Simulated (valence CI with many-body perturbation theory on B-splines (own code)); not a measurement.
**From CI to CI+MBPT in Rg LXXX**

Computed by configuration interaction combined with many-body perturbation theory (CI+MBPT): four valence electrons over a frozen Dirac-Fock core [Ar] 3d10, a basis of 11 s, 11 p, 9 d, 7 f, 5 g, 2 h, 1 i functions for each j, with the one-electron correlation potential Σ1 (screened to all orders), the two-electron term Σ2, the three-electron term Σ3, Breit, model QED; selected single and double excitations, second order for the rest (own B-spline code, finite nucleus).

No measured spectrum was set against this ion. As an estimate, large intervals hold to a few tenths of a per cent, small ones and those within an open d or f shell to about a per cent. The start configuration was taken from a lighter ion of the sequence.

Each rung adds one term. CI alone is the Dirac-Coulomb CI over the frozen core; QED comes last and gives the full result, which names the levels. Energies are above (4s^2 4p1/2^2) J=0 on the same rung, in Ry.

Levels are named by their leading jj configuration (3d3/2^4 stands for four electrons in 3d with j = 3/2), which in mixed levels can hold well under half, so a name can repeat and another be missing.

```
                 Level  CI alone    + Σ1    + Σ2    + Σ3  + Breit    Full
(4s^2 4p1/2 4p3/2) J=1     66.58   66.64   66.69   66.69    65.96   65.97
(4s^2 4p1/2 4p3/2) J=2     67.10   67.16   67.21   67.21    66.46   66.47
(4s 4p1/2^2 4p3/2) J=2     81.85   81.90   81.94   81.94    81.65   81.23
(4s 4p1/2^2 4p3/2) J=1     83.67   83.72   83.71   83.71    83.40   82.99
(4s^2 4p1/2 4d3/2) J=2     88.18   88.21   88.24   88.24    87.48   87.34
(4s^2 4p1/2 4d3/2) J=1     90.84   90.87   90.80   90.79    90.06   89.91
(4s^2 4p1/2 4d5/2) J=2    101.67  101.72  101.69  101.69   100.77  100.65
(4s^2 4p1/2 4d5/2) J=3    101.87  101.92  101.90  101.90   100.95  100.83
(4s 4p1/2^2 4d3/2) J=1    103.59  103.60  103.61  103.62   103.33  102.76
(4s 4p1/2^2 4d3/2) J=2    104.17  104.18  104.19  104.20   103.89  103.32
(4s 4p1/2^2 4d5/2) J=3    116.77  116.80  116.78  116.79   116.28  115.74
(4s 4p1/2^2 4d5/2) J=2    117.82  117.85  117.81  117.81   117.34  116.79
(4s^2 4p1/2 4f5/2) J=3    124.22  124.26  124.24  124.23   123.20  123.05
(4s^2 4p1/2 4f5/2) J=2    125.09  125.13  125.11  125.10   124.09  123.94
(4s^2 4p1/2 4f7/2) J=3    128.70  128.76  128.73  128.72   127.60  127.46
(4s^2 4p1/2 4f7/2) J=4    128.78  128.84  128.83  128.82   127.66  127.52
    (4s^2 4p3/2^2) J=2    134.15  134.28  134.37  134.37   132.92  132.92
    (4s^2 4p3/2^2) J=0    135.29  135.42  135.50  135.50   134.07  134.07
(4s 4p1/2^2 4f5/2) J=2    139.68  139.70  139.67  139.66   139.10  138.53
```

(1) How does the ionisation energy move along the ladder, and which term matters most?

Answers

(1) CI alone 7456.4, + Σ1 7459.1, + Σ2 7460.2, + Σ3 7460.0, + Breit 7443.0, + QED 7441.4 eV. The largest step is Breit, -17.0 eV.

The run behind this took 3.5 min (wall time) on one thread of Arm Neoverse V1. The host was shared, so the time is rough.
